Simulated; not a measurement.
Series: H-ended zinc-blende InP [110] rods of face-fused cages. Isolated molecules, 0 K electronic values unless said otherwise. Each species was relaxed from one start; no search for lower structures was made at this level. In the def2 sets, heavy atoms carry core potentials. All members: neutral, multiplicity 1. The rods as cut are strongly polar: the dipole grows from 11 D (2 cages) to 63 D (10 cages). Level: PBE-D3(BJ)/def2-SVP.

```csv
species,n (atoms other than H),1/n,HOMO–LUMO gap (eV)
In23P23H52 rod of 10 cages,46,0.0217,0.69
In19P19H44 rod of 8 cages,38,0.0263,withheld
In15P15H36 rod of 6 cages,30,0.0333,1.61
In11P11H28 rod of 4 cages,22,0.0455,2.32
In7P7H20 rod of 2 cages,14,0.0714,3.47
```

**Question.** Fit HOMO–LUMO gap = a + b·x to the 4 complete rows by least squares, with x = 1/n. Give a, b and the rms residual, and predict the withheld value.

**Answer.** Means of the 4 rows: x̄ = 0.042975, ȳ = 2.0225 eV. Σ(x − x̄)² = 0.0013606 and Σ(x − x̄)(y − ȳ) = 0.074236, so b = 54.561 and a = ȳ − b·x̄ = -0.322 eV. The rms residual is 0.141 eV. At x = 0.0263 the line gives 1.11 eV. The run for In19P19H44 rod of 8 cages gave 1.10 eV, so the line is off by 0.01 eV, within twice the rms residual. The line serves only for interpolation: the negative intercept is not the gap of an infinite rod, and in such polar rods the fall of the gap cannot be put down to quantum confinement alone.

Codes: unnamed code.
